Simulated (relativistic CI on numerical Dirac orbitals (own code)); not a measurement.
Inner-shell lines of Ra LXIX

Method of calculation: Dirac-Coulomb-Breit CI, KLI orbitals optimised for each configuration, QED by a radiative potential, unscaled Slater integrals (own radial code, finite nucleus).

CI space (outside the closed core 1s2 2p6 3s2 3p6): 2s2.3d2, 2s.3d2.4p. Levels of other configurations are missing.

The table holds the strongest lines. The upper levels have an inner-shell vacancy. Auger decay, open to those above the ionisation limit, is not computed, and radiative decays to configurations outside the model are missing too. Absolute energies can be off by a few tenths of a per cent, so close lines can change order. LS names give the leading component, which can be well under half, for lower levels too. Brackets number the levels in order of energy.

| λ (Å) | Upper | Lower | A (s⁻¹) | gA (s⁻¹) |
| --- | --- | --- | --- | --- |
| 0.629284 | 2s.3d2.4p 3G°_3 [12] | 2s2.3d2 3F_2 [1] | 3.02e+14 | 2.11e+15 |
| 0.629263 | 2s.3d2.4p 5G°_4 [16] | 2s2.3d2 3F_3 [3] | 2.86e+14 | 2.57e+15 |
| 0.629237 | 2s.3d2.4p 3G°_5 [21] | 2s2.3d2 1G_4 [5] | 2.99e+14 | 3.29e+15 |
| 0.629082 | 2s.3d2.4p 3G°_5 [43] | 2s2.3d2 3F_4 [7] | 3.00e+14 | 3.30e+15 |
| 0.628937 | 2s.3d2.4p 3D°_3 [45] | 2s2.3d2 1D_2 [8] | 3.04e+14 | 2.13e+15 |
| 0.628833 | 2s.3d2.4p 3H°_4 [26] | 2s2.3d2 1G_4 [5] | 1.66e+14 | 1.49e+15 |
| 0.628714 | 2s.3d2.4p 3G°_3 [29] | 2s2.3d2 1G_4 [5] | 2.79e+14 | 1.95e+15 |
| 0.628379 | 2s.3d2.4p 3D°_3 [46] | 2s2.3d2 3F_4 [7] | 3.00e+14 | 2.10e+15 |
| 0.628335 | 2s.3d2.4p 3G°_4 [47] | 2s2.3d2 3F_4 [7] | 1.71e+14 | 1.54e+15 |
| 0.619548 | 2s.3d2.4p 3F°_2 [37] | 2s2.3d2 3F_2 [1] | 3.30e+14 | 1.65e+15 |
| 0.619528 | 2s.3d2.4p 3G°_3 [38] | 2s2.3d2 3F_2 [1] | 2.38e+14 | 1.66e+15 |
| 0.619456 | 2s.3d2.4p 3G°_4 [56] | 2s2.3d2 3F_3 [3] | 1.91e+14 | 1.72e+15 |
| 0.619449 | 2s.3d2.4p 3F°_4 [84] | 2s2.3d2 3F_4 [7] | 2.29e+14 | 2.06e+15 |
| 0.619378 | 2s.3d2.4p 3D°_3 [85] | 2s2.3d2 3F_4 [7] | 2.72e+14 | 1.90e+15 |
| 0.619303 | 2s.3d2.4p 1F°_3 [71] | 2s2.3d2 1G_4 [5] | 3.23e+14 | 2.26e+15 |
| 0.619265 | 2s.3d2.4p 3P°_2 [89] | 2s2.3d2 1D_2 [8] | 2.90e+14 | 1.45e+15 |
| 0.619256 | 2s.3d2.4p 1G°_4 [74] | 2s2.3d2 1G_4 [5] | 1.68e+14 | 1.51e+15 |
| 0.619155 | 2s.3d2.4p 3H°_5 [75] | 2s2.3d2 1G_4 [5] | 2.68e+14 | 2.95e+15 |
| 0.618963 | 2s.3d2.4p 3D°_3 [95] | 2s2.3d2 1D_2 [8] | 2.13e+14 | 1.49e+15 |
| 0.618845 | 2s.3d2.4p 3G°_5 [91] | 2s2.3d2 3F_4 [7] | 2.70e+14 | 2.97e+15 |

Timing: the calculation behind this needed 0.22 s on one thread (processor not recorded).
